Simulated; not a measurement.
Mc I, 115 electrons, occupied as [Rn] 5f14 6d10 7s2 7p3 (a chosen configuration; the ground configuration is not known).

All-electron calculation, scalar-relativistic Kohn-Sham, PW91, spin-polarised, spherical densities, finite nucleus; open shells are filled with parallel spins first (spin-orbit coupling, left out, can overturn this in heavy ions); Fermi nuclear charge, rms radius 6.1 fm (estimated from 0.836 A^(1/3) + 0.57 fm). Program: a radial shooting solver on a logarithmic mesh with Libxc functionals.

Energy parts (eV):
total: -1372264.22
kinetic: 1862199.77
electron-nucleus: -3697971.91
Hartree: 483148.70
exchange-correlation: -19640.77

Orbitals (lengths in bohr, moments of r in powers of bohr; <r^-3> diverges for s and p1/2; r(90%) holds 90 % of the orbital's charge):
orbital,occ.,eigenvalue (eV),r(90%),<r^-3>
1s up,1,-206865.6,0.0179,-
1s down,1,-206865.6,0.0179,-
2s up,1,-42697.05,0.0621,-
2s down,1,-42697.04,0.0621,-
2p up,3,-31421.94,0.0662,132400
2p down,3,-31421.93,0.0662,132400
3s up,1,-11524.23,0.152,-
3s down,1,-11524.22,0.152,-
3p up,3,-8528.491,0.170,35280
3p down,3,-8528.479,0.170,35280
3d up,5,-6812.187,0.162,2964
3d down,5,-6812.177,0.162,2964
4s up,1,-3341.395,0.313,-
4s down,1,-3341.379,0.313,-
4p up,3,-2373.465,0.357,10360
4p down,3,-2373.449,0.357,10360
4d up,5,-1721.429,0.377,824.2
4d down,5,-1721.412,0.377,824.3
4f up,7,-1130.050,0.368,193.5
4f down,7,-1130.034,0.368,193.5
5s up,1,-894.1069,0.603,-
5s down,1,-894.0769,0.603,-
5p up,3,-569.6732,0.707,3024
5p down,3,-569.6456,0.707,3024
5d up,5,-329.6319,0.808,214.6
5d down,5,-329.5966,0.808,214.6
5f up,7,-111.7957,0.980,38.19
5f down,7,-111.7468,0.980,38.19
6s up,1,-176.3460,1.21,-
6s down,1,-176.2665,1.21,-
6p up,3,-85.7430,1.53,650.6
6p down,3,-85.6716,1.53,650.9
6d up,5,-21.7158,2.19,29.44
6d down,5,-21.3677,2.15,30.07
7s up,1,-18.8154,2.99,-
7s down,1,-17.7252,2.94,-
7p up,3,-4.8397,4.84,52.54
7p down,0,-3.1965,4.85,53.37

The highest occupied level is 7p up at -4.840 eV. The electron density at the nucleus is 5.385e+07 e/bohr^3 (large components only). Summed over all electrons, <r^2> = 94.74 bohr^2, which gives a Langevin (diamagnetic) susceptibility term of -75 x 10^-6 cm^3/mol.

Cost: the run behind this needed 0.42 s (wall time) on one thread (processor not recorded).
